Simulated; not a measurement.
def2 core potentials replace the inner electrons of Sn.

Species: (C6H5Sn)4S6 (charge 0, multiplicity 1).

Method: PBE-D3(BJ)/def2-SVP. No frequencies were computed at this level.

Input:
```yaml
crystal:
  periodic: [false, false, false]
  atoms:
    - { symbol: Sn, position_ang: [1.41074, 1.381107, 1.393314] }
    - { symbol: Sn, position_ang: [1.386615, -1.413844, -1.400201] }
    - { symbol: Sn, position_ang: [-1.383349, 1.410803, -1.400701] }
    - { symbol: Sn, position_ang: [-1.40814, -1.384771, 1.391726] }
    - { symbol: S, position_ang: [2.8315, -0.050774, 0.022223] }
    - { symbol: S, position_ang: [0.058343, 2.827764, -0.036573] }
    - { symbol: S, position_ang: [0.000448, -0.001886, 2.825753] }
    - { symbol: S, position_ang: [-2.829216, 0.048087, 0.021817] }
    - { symbol: S, position_ang: [-0.054757, -2.832499, -0.036583] }
    - { symbol: S, position_ang: [0.0021, -0.001332, -2.829845] }
    - { symbol: C, position_ang: [2.654557, 2.650116, 2.661302] }
    - { symbol: C, position_ang: [3.163, 2.135402, 3.834162] }
    - { symbol: C, position_ang: [3.958001, 2.942325, 4.629944] }
    - { symbol: C, position_ang: [4.231535, 4.242887, 4.245074] }
    - { symbol: C, position_ang: [3.709488, 4.743923, 3.065815] }
    - { symbol: C, position_ang: [2.913357, 3.943919, 2.264113] }
    - { symbol: H, position_ang: [2.941069, 1.120871, 4.13069] }
    - { symbol: H, position_ang: [4.360882, 2.548695, 5.551203] }
    - { symbol: H, position_ang: [4.852793, 4.869279, 4.868012] }
    - { symbol: H, position_ang: [3.917938, 5.759382, 2.763543] }
    - { symbol: H, position_ang: [2.496978, 4.328843, 1.34475] }
    - { symbol: C, position_ang: [2.655202, -2.66793, -2.658787] }
    - { symbol: C, position_ang: [2.072607, -3.436625, -3.643232] }
    - { symbol: C, position_ang: [2.880968, -4.230304, -4.438652] }
    - { symbol: C, position_ang: [4.250345, -4.244253, -4.240712] }
    - { symbol: C, position_ang: [4.817894, -3.464938, -3.248432] }
    - { symbol: C, position_ang: [4.016765, -2.668227, -2.448235] }
    - { symbol: H, position_ang: [1.003353, -3.419294, -3.793852] }
    - { symbol: H, position_ang: [2.434426, -4.836135, -5.212955] }
    - { symbol: H, position_ang: [4.877806, -4.864721, -4.863359] }
    - { symbol: H, position_ang: [5.886228, -3.471963, -3.091616] }
    - { symbol: H, position_ang: [4.451308, -2.054754, -1.672466] }
    - { symbol: C, position_ang: [-2.650818, 2.667011, -2.657898] }
    - { symbol: C, position_ang: [-4.013129, 2.662697, -2.452305] }
    - { symbol: C, position_ang: [-4.813441, 3.461061, -3.251654] }
    - { symbol: C, position_ang: [-4.244347, 4.246571, -4.238165] }
    - { symbol: C, position_ang: [-2.87423, 4.237221, -4.431134] }
    - { symbol: C, position_ang: [-2.066674, 3.441935, -3.636497] }
    - { symbol: H, position_ang: [-4.448805, 2.044525, -1.680912] }
    - { symbol: H, position_ang: [-5.882348, 3.464596, -3.098664] }
    - { symbol: H, position_ang: [-4.871212, 4.868342, -4.860108] }
    - { symbol: H, position_ang: [-2.426441, 4.847929, -5.200873] }
    - { symbol: H, position_ang: [-0.99682, 3.428248, -3.78321] }
    - { symbol: C, position_ang: [-2.656169, -2.651811, 2.658117] }
    - { symbol: C, position_ang: [-2.915263, -3.945663, 2.261268] }
    - { symbol: C, position_ang: [-3.715753, -4.743674, 3.060634] }
    - { symbol: C, position_ang: [-4.241829, -4.240644, 4.237243] }
    - { symbol: C, position_ang: [-3.967857, -2.940109, 4.621914] }
    - { symbol: C, position_ang: [-3.168504, -2.135194, 3.828486] }
    - { symbol: H, position_ang: [-2.495867, -4.332132, 1.343927] }
    - { symbol: H, position_ang: [-3.924534, -5.759129, 2.758564] }
    - { symbol: H, position_ang: [-4.866627, -4.865419, 4.858264] }
    - { symbol: H, position_ang: [-4.373879, -2.544962, 5.541145] }
    - { symbol: H, position_ang: [-2.946337, -1.120656, 4.124818] }
basis:
  gaussian: { orbitals: def2-svp }
hamiltonian:
  xc: pbe
  dispersion: d3bj
relax:
  max_steps: 150
  f_tol: 0.02
scf:
  lower_state_search: "off"
```

Output:

```
Functional definition: PBE
these checks for a lower state are left out or cut short: stability, starts, cluster_reference, orbital_swaps, neighbouring_geometries, increment
7346 factors; their error is unknown
mean field evaluation 1: about -113410.1344 eV, gradient 1.3e2 eV
mean field evaluation 2: about -112841.6705 eV, gradient 4.2e2 eV
mean field evaluation 4: about -113456.2906 eV, gradient 4.4e1 eV
mean field evaluation 8: about -113462.5946 eV, gradient 1.8e0 eV
mean field evaluation 16: about -113462.1673 eV, gradient 1.3e-1 eV
mean field -113462.16731374 eV, -4169.6577413605 hartree, gradient 8.6e-6 eV, S^2 0.000000; 0 other end points of the search recorded, 0 dependent functions left out
reference -113462.16741471 eV, -4169.6577450713 hartree; 174, 174 occupied and 474, 474 virtual orbitals, 7346 factors
relax step   1: F+E_penalty+E_count = -113464.97766836 eV  Δ(F+E_penalty+E_count) = +0.000e0 eV  max|allowed force component| = 1.114e0 eV/Å  Δτ_max = 0.0000 Å  (26 SCF iters, accepted)
these checks for a lower state are left out or cut short: stability, starts, cluster_reference, orbital_swaps, neighbouring_geometries, increment
7346 factors; their error is unknown
mean field evaluation 32: about -113462.8345 eV, gradient 8.9e-1 eV
mean field -113462.39526196 eV, -4169.6661183034 hartree, gradient 2.6e-6 eV, S^2 0.000000; 0 other end points of the search recorded, 0 dependent functions left out
reference -113462.39536050 eV, -4169.6661219245 hartree; 174, 174 occupied and 474, 474 virtual orbitals, 7346 factors
relax step   2: F+E_penalty+E_count = -113465.26032034 eV  Δ(F+E_penalty+E_count) = -2.827e-1 eV  max|allowed force component| = 7.222e-1 eV/Å  Δτ_max = 0.1932 Å  (26 SCF iters, accepted)
these checks for a lower state are left out or cut short: stability, starts, cluster_reference, orbital_swaps, neighbouring_geometries, increment
7346 factors; their error is unknown
mean field -113462.83259227 eV, -4169.6821898957 hartree, gradient 8.3e-7 eV, S^2 0.000000; 0 other end points of the search recorded, 0 dependent functions left out
reference -113462.83269358 eV, -4169.6821936190 hartree; 174, 174 occupied and 474, 474 virtual orbitals, 7346 factors
relax step   3: F+E_penalty+E_count = -113465.65576327 eV  Δ(F+E_penalty+E_count) = -3.954e-1 eV  max|allowed force component| = 1.377e-1 eV/Å  Δτ_max = 0.1111 Å  (24 SCF iters, accepted)
these checks for a lower state are left out or cut short: stability, starts, cluster_reference, orbital_swaps, neighbouring_geometries, increment
7346 factors; their error is unknown
mean field -113462.83647774 eV, -4169.6823326841 hartree, gradient 2.6e-6 eV, S^2 0.000000; 0 other end points of the search recorded, 0 dependent functions left out
reference -113462.83657912 eV, -4169.6823364099 hartree; 174, 174 occupied and 474, 474 virtual orbitals, 7346 factors
relax step   4: F+E_penalty+E_count = -113465.66375225 eV  Δ(F+E_penalty+E_count) = -7.989e-3 eV  max|allowed force component| = 4.804e-2 eV/Å  Δτ_max = 0.0141 Å  (21 SCF iters, accepted)
these checks for a lower state are left out or cut short: stability, starts, cluster_reference, orbital_swaps, neighbouring_geometries, increment
7346 factors; their error is unknown
mean field -113462.83751588 eV, -4169.6823708350 hartree, gradient 2.5e-6 eV, S^2 0.000000; 0 other end points of the search recorded, 0 dependent functions left out
reference -113462.83761729 eV, -4169.6823745619 hartree; 174, 174 occupied and 474, 474 virtual orbitals, 7346 factors
relax step   5: F+E_penalty+E_count = -113465.66455228 eV  Δ(F+E_penalty+E_count) = -8.000e-4 eV  max|allowed force component| = 8.054e-3 eV/Å  Δτ_max = 0.0154 Å  (21 SCF iters, accepted)
Total energy: -113465.66465369 eV, -4169.7862662334 hartree
Atom 0 at     1.353105     1.356689     1.353277 Å, force     0.004262    -0.002145    -0.006910 eV/Å
Atom 1 at     1.358901    -1.358481    -1.365144 Å, force     0.002830    -0.001388     0.006823 eV/Å
Atom 2 at    -1.355544     1.356652    -1.365739 Å, force    -0.002989     0.001238     0.006648 eV/Å
Atom 3 at    -1.352284    -1.360044     1.351236 Å, force    -0.004275     0.001917    -0.006924 eV/Å
Atom 4 at     2.873042    -0.045162     0.028684 Å, force    -0.003299     0.007521     0.006769 eV/Å
Atom 5 at     0.048633     2.875857    -0.044035 Å, force    -0.004273    -0.000809    -0.003001 eV/Å
Atom 6 at    -0.000420    -0.001932     2.875468 Å, force    -0.000134    -0.000056     0.001914 eV/Å
Atom 7 at    -2.870871     0.042753     0.026167 Å, force     0.003105    -0.007430     0.006548 eV/Å
Atom 8 at    -0.045877    -2.878553    -0.044766 Å, force     0.004565     0.000911    -0.003386 eV/Å
Atom 9 at     0.002075    -0.000909    -2.883708 Å, force     0.000139     0.000011    -0.005841 eV/Å
Atom 10 at     2.585585     2.596362     2.601580 Å, force     0.001687     0.004026     0.004752 eV/Å
Atom 11 at     3.104540     2.083338     3.805620 Å, force    -0.004114    -0.000925    -0.006004 eV/Å
Atom 12 at     3.914131     2.894947     4.616575 Å, force     0.002373     0.003683     0.001946 eV/Å
Atom 13 at     4.202807     4.213218     4.228310 Å, force     0.001868     0.001429     0.001725 eV/Å
Atom 14 at     3.681327     4.724922     3.029297 Å, force     0.002871     0.002098     0.002842 eV/Å
Atom 15 at     2.871454     3.918760     2.213021 Å, force    -0.003201    -0.007571    -0.001631 eV/Å
Atom 16 at     2.876175     1.052767     4.120827 Å, force    -0.002342    -0.003144     0.000928 eV/Å
Atom 17 at     4.319722     2.494305     5.558322 Å, force    -0.000291     0.001725    -0.000135 eV/Å
Atom 18 at     4.837290     4.847269     4.866219 Å, force     0.000453     0.000278     0.000644 eV/Å
Atom 19 at     3.903670     5.759500     2.725838 Å, force     0.001794    -0.000324     0.002761 eV/Å
Atom 20 at     2.460561     4.328335     1.276264 Å, force    -0.002259    -0.002723    -0.001795 eV/Å
Atom 21 at     2.602874    -2.599987    -2.600865 Å, force     0.003794    -0.003500    -0.005532 eV/Å
Atom 22 at     2.019826    -3.382554    -3.616034 Å, force    -0.001253     0.005039     0.004668 eV/Å
Atom 23 at     2.832708    -4.193831    -4.423761 Å, force     0.004268    -0.002326    -0.002254 eV/Å
Atom 24 at     4.221926    -4.223047    -4.220350 Å, force     0.001255    -0.001738    -0.001622 eV/Å
Atom 25 at     4.802377    -3.441019    -3.209138 Å, force     0.002575    -0.003525    -0.002570 eV/Å
Atom 26 at     3.995159    -2.627957    -2.396896 Å, force    -0.008054     0.003720     0.003211 eV/Å
Atom 27 at     0.931715    -3.363023    -3.785914 Å, force    -0.003424     0.000733    -0.001970 eV/Å
Atom 28 at     2.376973    -4.805712    -5.217378 Å, force     0.001727     0.000648    -0.000142 eV/Å
Atom 29 at     4.856800    -4.859449    -4.855513 Å, force     0.000436    -0.000731    -0.000486 eV/Å
Atom 30 at     5.891401    -3.461494    -3.049571 Å, force    -0.000218    -0.002902    -0.002275 eV/Å
Atom 31 at     4.457159    -2.015171    -1.606076 Å, force    -0.005376     0.001515     0.001527 eV/Å
Atom 32 at    -2.598529     2.599608    -2.600992 Å, force    -0.003635     0.003546    -0.005538 eV/Å
Atom 33 at    -3.991728     2.621732    -2.402689 Å, force     0.007976    -0.003715     0.003271 eV/Å
Atom 34 at    -4.798400     3.436210    -3.214056 Å, force    -0.002522     0.003445    -0.002644 eV/Å
Atom 35 at    -4.216473     4.225444    -4.218799 Å, force    -0.001304     0.001709    -0.001605 eV/Å
Atom 36 at    -2.826331     4.202058    -4.416577 Å, force    -0.004201     0.002315    -0.002196 eV/Å
Atom 37 at    -2.013984     3.389443    -3.609652 Å, force     0.001181    -0.004899     0.004525 eV/Å
Atom 38 at    -4.454839     2.003395    -1.616849 Å, force     0.005324    -0.001516     0.001422 eV/Å
Atom 39 at    -5.888128     3.452191    -3.058845 Å, force     0.000207     0.002822    -0.002303 eV/Å
Atom 40 at    -4.850896     4.862978    -4.853277 Å, force    -0.000464     0.000702    -0.000487 eV/Å
Atom 41 at    -2.369438     4.819630    -5.205104 Å, force    -0.001712    -0.000604    -0.000111 eV/Å
Atom 42 at    -0.925095     3.374733    -3.774956 Å, force     0.003378    -0.000568    -0.001939 eV/Å
Atom 43 at    -2.587859    -2.598598     2.597577 Å, force    -0.001683    -0.003962     0.004865 eV/Å
Atom 44 at    -2.873658    -3.921269     2.209916 Å, force     0.003111     0.007459    -0.001703 eV/Å
Atom 45 at    -3.686734    -4.725597     3.024845 Å, force    -0.002845    -0.002125     0.002872 eV/Å
Atom 46 at    -4.211445    -4.211803     4.221557 Å, force    -0.001881    -0.001379     0.001785 eV/Å
Atom 47 at    -3.922779    -2.893275     4.608944 Å, force    -0.002287    -0.003708     0.001980 eV/Å
Atom 48 at    -3.110010    -2.083504     3.799349 Å, force     0.004080     0.000971    -0.006112 eV/Å
Atom 49 at    -2.460354    -4.332398     1.274901 Å, force     0.002185     0.002792    -0.001689 eV/Å
Atom 50 at    -3.909121    -5.760377     2.722102 Å, force    -0.001749     0.000310     0.002785 eV/Å
Atom 51 at    -4.848514    -4.844407     4.858324 Å, force    -0.000377    -0.000294     0.000695 eV/Å
Atom 52 at    -4.330935    -2.490979     5.548875 Å, force     0.000370    -0.001696    -0.000120 eV/Å
Atom 53 at    -2.881792    -1.052665     4.113792 Å, force     0.002346     0.003141     0.001016 eV/Å
Dipole moment:    -0.000374     0.000481    -0.003012 e Å
Checks for a lower state left out: stability, starts, cluster_reference, orbital_swaps, neighbouring_geometries, increment
```

Cost: about 11 core-minutes (a rough figure).
